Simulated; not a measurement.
All-electron atom: Zr IV in [Kr] 4d1. Calculated with a radial shooting solver on a logarithmic mesh with Libxc functionals: scalar-relativistic Kohn-Sham, SCAN, spin-unpolarised, spherical densities, finite nucleus; meta-GGA in the generalised Kohn-Sham scheme; Fermi nuclear charge, rms radius 4.2694 fm.

Local quantities along the radius. ELF = 1/(1 + alpha^2) is the electron localisation function; alpha = (tau - tau_W)/tau_unif compares the Pauli kinetic energy density with that of the uniform gas; r v_xc is r times the local exchange-correlation potential (hartree bohr, multiplicative part alone); s = |grad rho|/(2 (3 pi^2)^(1/3) rho^(4/3)) is the reduced gradient. tau is taken from the large components.

r (bohr),ELF,alpha,r v_xc,s
0.001668,1.000,0.02102,-0.1064,0.5785
0.002225,1.000,0.02151,-0.1268,0.5338
0.002967,0.999,0.02270,-0.1536,0.5039
0.003957,0.999,0.02485,-0.1881,0.4866
0.005278,0.999,0.02845,-0.2313,0.4805
0.00704,0.999,0.03443,-0.2840,0.4854
0.00939,0.998,0.04473,-0.3462,0.5021
0.01252,0.996,0.06364,-0.4169,0.5327
0.0167,0.990,0.1016,-0.4941,0.5801
0.02228,0.966,0.1865,-0.5799,0.6458
0.02971,0.865,0.3946,-0.7114,0.7188
0.03963,0.564,0.8800,0.3570,0.7370
0.05286,0.316,1.473,-0.6531,0.5731
0.0705,0.397,1.234,-0.5612,0.3305
0.09403,0.677,0.6904,-1.017,0.3039
0.1254,0.776,0.5378,-1.110,0.4387
0.1673,0.565,0.8775,-0.07548,0.5874
0.2231,0.273,1.632,-0.9549,0.4312
0.2976,0.507,0.9858,-1.024,0.2048
0.3969,0.769,0.5478,-1.443,0.3511
0.5293,0.698,0.6571,-1.409,0.6363
0.706,0.262,1.677,-0.8782,0.8152
0.9416,0.354,1.351,-1.020,0.3973
1.256,0.800,0.4997,-1.194,0.5189
1.675,0.735,0.6005,-1.196,0.9836
2.234,0.277,1.616,-0.2802,1.893
2.98,0.020,6.933,-0.3901,3.777
3.974,0.001,28.27,-0.2190,8.331
5.301,0.000,144.0,-0.08347,25.14

On this mesh the ELF has minima near r = 0.061, 0.22, 0.82 bohr, which separate the shells, and maxima near 0.13 (0.78), 0.46 (0.77), 1.5 (0.81).

Self-consistent cycle (total energy in hartree, residual of the potential): 1: -3589.967200, 9e+00; 2: -3595.498785, 5e+00; 3: -3597.733531, 8e-01; 4: -3597.760054, 4e-01; 5: -3597.781776, 4e-02; 6: -3597.781654, 2e-02; 7: -3597.781401, 4e-03; 8: -3597.781385, 1e-03; 9: -3597.781382, 2e-04; 10: -3597.781382, 9e-05; 11: -3597.781382, 7e-05; 12: -3597.781382, 4e-05; 13: -3597.781382, 6e-06; 14: -3597.781382, 2e-06.

Run time: the run behind this needed 0.1 s on one thread of Arm Neoverse V2. The host was shared, so the time is rough.
